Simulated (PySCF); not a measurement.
A mixed set of molecules.

All values: PBE0/def2-SVPD (PySCF) at GFN2-xTB geometries, gas phase, one conformer each. Core orbitals are frozen in the response; Δα² is half the sum of the squared differences of the principal polarisabilities. Dipoles and anisotropies that the point group forbids are given as zero.

Problem. Rank by dipole moment, highest first.
A. `O=C1OC(=O)C(Cl)=C1Cl` (dichloromaleic anhydride)
B. `[CH2:1]=[CH:2][CH:3]1[O:4][CH2:5][CH2:6][O:7]1` with C1–C2–C3–O4 -15°, C2–C3–O4–C5 -89°, C3–O4–C5–C6 -17°, O4–C5–C6–O7 -6°, C5–C6–O7–C3 26°
C. `[CH2:1]=[C:2]([CH3:3])[C:4](=[O:5])[O:6][CH3:7]` with C1–C2–C4–O5 4°, C2–C4–O6–C7 179° (methyl methacrylate)
D. `[CH3:1]/[N:2]=[CH:3]\[C:4]#[C:5][CH2:6][NH2:7]` with C5–C6–N7–H 60° and -59°
E. `C1OCC12COC2`
F. `[CH3:1][O:2][c:3]1[cH:4][p:5][cH:6][s:7]1` with C1–O2–C3–C4 180°

Solution. A (2.90 D), F (2.65 D), C (2.01 D), B (1.53 D), D (1.36 D), E (0.00 D).

Problem. Rank by polarisability anisotropy Δα, lowest first.
A. dichloromaleic anhydride, `O=C1OC(=O)C(Cl)=C1Cl`
B. `[OH:1][CH2:2][CH:3]=[C:4]=[CH:5][CH2:6][OH:7]` with H–O1–C2–C3 53°, O1–C2–C3–C4 -5°, C4–C5–C6–O7 -95°, C5–C6–O7–H 60°
C. 1-methylspiro(2.4)hepta-4,6-diene, `C[C@H]1CC12C=CC=C2`
D. `C#CC1=CP=CS1`
E. `[CH3:1]/[N:2]=[CH:3]\[C:4]#[C:5][CH2:6][NH2:7]` with C5–C6–N7–H 60° and -59°
F. `[CH2:1]=[C:2]([CH3:3])[C:4](=[O:5])[O:6][CH3:7]` with C1–C2–C4–O5 4°, C2–C4–O6–C7 179°

Solution. F (5.25 Å³), C (5.71 Å³), B (6.43 Å³), E (8.19 Å³), A (8.73 Å³), D (11.44 Å³).

Problem. Rank by mean static polarisability, highest first.
A. `C=CC1OCCO1`
B. `C#Cc1scpc1`
C. `C/N=C\C#CCN`
D. `C=C(C)C(=O)OC`
E. `OCC=C=CCO`
F. `O=C1OC(=O)C(Cl)=C1Cl`

Solution. B (15.11 Å³), F (12.40 Å³), C (12.04 Å³), E (10.94 Å³), D (10.21 Å³), A (9.56 Å³).

All values together:

```tsv
SMILES	formula	μ (D)	HOMO (eV)	LUMO (eV)	α (Å³)	Δα (Å³)	electrons	α per electron (Å³)
COc1cpcs1	C4H5OPS	2.65	-6.45	-1.17	13.77	7.97	68	0.203
C[C@H]1CC12C=CC=C2	C8H10	1.29	-6.12	-0.59	13.25	5.71	58	0.228
C/N=C\C#CCN	C5H8N2	1.36	-7.23	-1.21	12.04	8.19	52	0.232
OCC=C=CCO	C5H8O2	2.55	-7.50	-0.17	10.94	6.43	54	0.203
C#Cc1cpcs1	C5H3PS	0.84	-6.86	-1.83	15.11	11.44	64	0.236
C=C(C)C(=O)OC	C5H8O2	2.01	-7.79	-1.24	10.21	5.25	54	0.189
C1OCC12COC2	C5H8O2	0.00	-7.52	0.54	9.17	0.27	54	0.170
C=CC1OCCO1	C5H8O2	1.53	-7.73	-0.08	9.56	2.22	54	0.177
O=C1OC(=O)C(Cl)=C1Cl	C4Cl2O3	2.90	-8.75	-3.69	12.40	8.73	82	0.151
```

Conformers: `[CH3:1][O:2][c:3]1[cH:4][p:5][cH:6][s:7]1` with C1–O2–C3–C4 180°; `[CH3:1]/[N:2]=[CH:3]\[C:4]#[C:5][CH2:6][NH2:7]` with C5–C6–N7–H 60° and -59°; `[OH:1][CH2:2][CH:3]=[C:4]=[CH:5][CH2:6][OH:7]` with H–O1–C2–C3 53°, O1–C2–C3–C4 -5°, C4–C5–C6–O7 -95°, C5–C6–O7–H 60°; `[CH2:1]=[C:2]([CH3:3])[C:4](=[O:5])[O:6][CH3:7]` with C1–C2–C4–O5 4°, C2–C4–O6–C7 179°; `[CH2:1]=[CH:2][CH:3]1[O:4][CH2:5][CH2:6][O:7]1` with C1–C2–C3–O4 -15°, C2–C3–O4–C5 -89°, C3–O4–C5–C6 -17°, O4–C5–C6–O7 -6°, C5–C6–O7–C3 26°.

Problem. How closely does the mean polarisability follow the number of electrons in this set?

Solution. The correlation coefficient is 0.51; α per electron runs from 0.151 to 0.236 Å³.

Timing: 9 timed runs behind this (TDDFT PBE0/def2-SVPD; inputs of 9 to 18 atoms) took 24 to 47 s of wall time each (median 31 s), on one thread of various Arm Neoverse and Intel Xeon processors (where recorded). Some hosts were shared with other jobs.
